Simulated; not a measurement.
Values are calculated unless marked as measured or tabulated.
Sn4+, 46 electrons, occupied as [Ar] 3d10 4s2 4p5.75 4d10 5s0.25 (fractional occupations, a model configuration).

Level of theory: scalar-relativistic Kohn-Sham, HCTH/407, spin-polarised, spherical densities, point nucleus; open shells are filled with parallel spins first (spin-orbit coupling, left out, can overturn this in heavy ions) (a radial shooting solver on a logarithmic mesh with Libxc functionals).

Energy parts (hartree):
| part | energy |
|---|---|
| total | -6176.91420 |
| kinetic | 6448.62909 |
| electron-nucleus | -14860.16613 |
| Hartree | 2402.28135 |
| exchange-correlation | -167.65850 |

Orbitals (lengths in bohr, moments of r in powers of bohr; <r^-3> diverges for s and p1/2; r(90%) holds 90 % of the orbital's charge):
orbital,occ.,eigenvalue (hartree),<r^4>,r(90%),<r^-3>,<r>
1s up,1,-1067.633,3.411e-06,0.0522,-,0.02907
1s down,1,-1067.630,3.411e-06,0.0522,-,0.02907
2s up,1,-162.8236,0.0005924,0.194,-,0.1255
2s down,1,-162.8211,0.0005924,0.194,-,0.1255
2p up,3,-146.4339,0.0004256,0.178,4698,0.1096
2p down,3,-146.4305,0.0004256,0.178,4698,0.1096
3s up,1,-32.81574,0.02636,0.499,-,0.3391
3s down,1,-32.81251,0.02636,0.499,-,0.3391
3p up,3,-27.45120,0.02785,0.507,872.2,0.3373
3p down,3,-27.44751,0.02783,0.507,872.2,0.3373
3d up,5,-19.18678,0.02523,0.494,120.2,0.3139
3d down,5,-19.18292,0.02521,0.494,120.2,0.3139
4s up,1,-6.59859,0.8372,1.18,-,0.8155
4s down,1,-6.58440,0.8378,1.18,-,0.8157
4p up,3,-4.96829,1.191,1.29,158.6,0.8790
4p down,2.75,-4.95463,1.193,1.29,158.5,0.8792
4d up,5,-2.58601,2.899,1.61,15.53,1.053
4d down,5,-2.57399,2.963,1.62,15.48,1.055
5s down,0,-1.73795,28.98,2.87,-,2.025
5s up,0.25,-1.71982,30.06,2.89,-,2.016

The highest occupied level is 5s up at -46.799 eV. The configuration is held as typed, so some empty levels lie below it. The density falls to 0.001 e/bohr^3 at r = 2.90 bohr. Spin moment in Bohr magnetons: 0.5. Summed over all electrons, <r^2> = 23.09 bohr^2, which gives a Langevin (diamagnetic) susceptibility term of -18.3 x 10^-6 cm^3/mol.

The run behind this took 0.21 s (wall time) on one thread of Arm Neoverse V2. The host was shared with other jobs, which can slow a run.
